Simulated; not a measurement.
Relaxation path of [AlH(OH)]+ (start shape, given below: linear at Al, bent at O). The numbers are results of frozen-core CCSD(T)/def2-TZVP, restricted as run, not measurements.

```xyz
4

Al    -0.2198     0.0000     0.6642
H     -0.2198     0.0000     2.2024
O     -0.2198     0.0000    -1.2283
H      0.6593     0.0000    -1.6383
```
Charge +1, spin multiplicity 1.

Energy above the end point at the optimiser's evaluations (trial steps that it rejected included):

(evaluation, kcal/mol): (1, 20.13); (2, 7.53); (3, 4.82); (4, 3.21); (5, 2.37); (6, 1.37); (7, 0.04); (8, 0.00); (9, 0.00); (10, 0.00); (11, 0.00); (12, 0.00)

Distances along the way (Å):

| evaluation | Al1–O3 | O3–H4 | Al1–H2 |
|---|---|---|---|
| 1 | 1.89 | 0.97 | 1.54 |
| 3 | 1.59 | 0.98 | 1.55 |
| 5 | 1.64 | 0.96 | 1.54 |
| 7 | 1.60 | 0.96 | 1.55 |
| 9 | 1.60 | 0.96 | 1.54 |
| 12 | 1.60 | 0.96 | 1.54 |

Outcome: the intended bonds are there, in a shape that is linear; minimum (C∞v).
